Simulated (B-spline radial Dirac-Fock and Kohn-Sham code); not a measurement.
Kohn-Sham estimates against Dirac-Fock for the levels of No

System: the No atom, configuration [Rn] 5f12 6d2 7s2 (an excited configuration).

The density-functional columns are spherical, spin-unpolarised Dirac-Kohn-Sham results without Breit or QED terms: −ε is minus the orbital energy of the initial state and ΔSCF the difference of two total energies. The reference in the last column comes from multi-electron Dirac-Fock with separately optimised hole states, Breit and Lamb-shift corrections added in first order. All numbers are from an atomic code on a B-spline grid, in eV; a selection of levels is shown. The Kohn-Sham columns are given as differences from the reference. For the 1s level of heavy atoms much of the gap between ΔSCF and the reference is the Breit and QED part, -1065.5 eV here; for other levels the error of the functional can be larger.

```
level  PBE −ε − DF  PBE ΔSCF − DF  Dirac-Fock
    K       +262.4        +1186.9    149216.7
   L1       -161.0          +16.6     29248.4
   L2        -72.1         +166.9     28273.4
   L3       -152.5          +17.1     21867.9
   M1       -121.4          -69.9      7702.5
   M2        -93.4          -36.5      7256.9
   M3       -100.9          -55.1      5730.2
   M4        -75.5          -18.9      5048.7
   M5        -79.9          -26.9      4763.2
   N1        -73.6          -52.6      2121.5
   N2        -62.1          -40.7      1913.3
   N3        -60.7          -42.4      1491.8
   N4        -45.4          -26.6      1166.9
   N5        -45.1          -27.1      1092.9
   O1        -30.0          -20.2       511.8
   O2        -24.1          -14.5       423.4
   O3        -25.7          -17.2       314.1
   O4        -15.7           -7.6       183.2
   O5        -15.6           -7.8       166.8
 O6,7         -4.0           +2.4       19.63
   P1         -9.5           -3.7       81.33
   P2         -5.4            0.0       51.77
   P3         -4.7           +0.2       32.91
 P4,5         -2.4           +1.1        4.76
   Q1         -1.1           +1.8        6.71
```

Values without a named source are computed, but for edge energies of neutral atoms, which are taken from tables.
